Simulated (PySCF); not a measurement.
Cl (SMILES [Cl-]), charge -1, singlet; CCSD/6-31G (PySCF).

A correct input:

The PySCF input:
```python
from pyscf import gto, scf, cc

mol = gto.Mole()
mol.atom = '''
    Cl    0.000000    0.000000    0.000000
'''
mol.basis = '6-31g'
mol.charge = -1
mol.spin = 0
mol.verbose = 4
mol.build()

mf = scf.RHF(mol)
mf.kernel()

mycc = cc.CCSD(mf)
mycc.kernel()
print('E(CCSD) = %.10f' % mycc.e_tot)
mf.analyze()
```

It converges to -459.57441 Eh.

Edit:
```diff
 mol.charge = -1
-mol.spin = 0
+mol.spin = 2
 mol.build()
-mf = scf.RHF(mol)
+mf = scf.UHF(mol)
 mf.kernel()
```

Task: Predict the outcome of the edited job.

Result: The spin was typed as 2, another state of the same parity. The run ends without an error, but with the wrong result: -458.99956 Eh against -459.57441 Eh for the correct input (360.7 kcal/mol). Signs: electrons (alpha, beta) 10, 8 in place of 9, 9; <S^2> 2.00 in place of 0.00.

Edit:
```diff
 mol.basis = '6-31g'
-mol.charge = -1
 mol.spin = 0
```

Task: What happens when this is run?

Result: The charge was left out. The program stops before any SCF cycle: `RuntimeError: Electron number 17 and spin 0 are not consistent`.

Edit:
```diff
 mol.atom = '''
-    Cl    0.000000    0.000000    0.000000
+Cl    0.00000000    0.00000000    0.00000000
+Cl    0.00000000    0.00000000    0.00000000
 '''
```

Task: Predict the outcome of the edited job.

Result: The line of atom 1 was pasted twice. The program stops before any SCF cycle: `RuntimeError: Electron number 35 and spin 0 are not consistent`.
